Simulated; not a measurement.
The numbers below are computed, except where a source is named.
Initial-state core-level shifts of the nobelium ion No+ when its valence configuration changes from [Rn] 5f14 7s1. Code: a radial shooting solver on a logarithmic mesh with Libxc functionals. Model: scalar-relativistic Kohn-Sham, PBEsol, spin-unpolarised, spherical densities, point nucleus. Shifts are changes of the shell-averaged eigenvalues in eV (positive: less bound).

valence	1s	2s	5s	5d
5f13 6d1 7s1	-5.873	-6.107	-6.312	-5.985
5f13 7s2	-7.032	-7.325	-7.519	-7.220
5f12 6d2 7s1	-11.868	-12.370	-12.752	-12.002
5f12 7s2 7p1	-16.607	-17.238	-17.564	-16.861
5f12 6d2.5 7s0.5	-11.251	-11.721	-12.111	-11.349
5f12 6d2 7p1	-13.666	-14.148	-14.533	-13.781
5f14 6d1	+0.678	+0.725	+0.727	+0.753
5f13.5 6d0.5 7s1	-2.928	-3.040	-3.145	-2.994
5f13.5 6d0.5 7s0.5 7p0.5	-3.885	-3.988	-4.091	-3.945

Cost: 10 timed runs behind this took 0.23 to 0.27 s of wall time each (median 0.24 s), on one thread (processor not recorded).
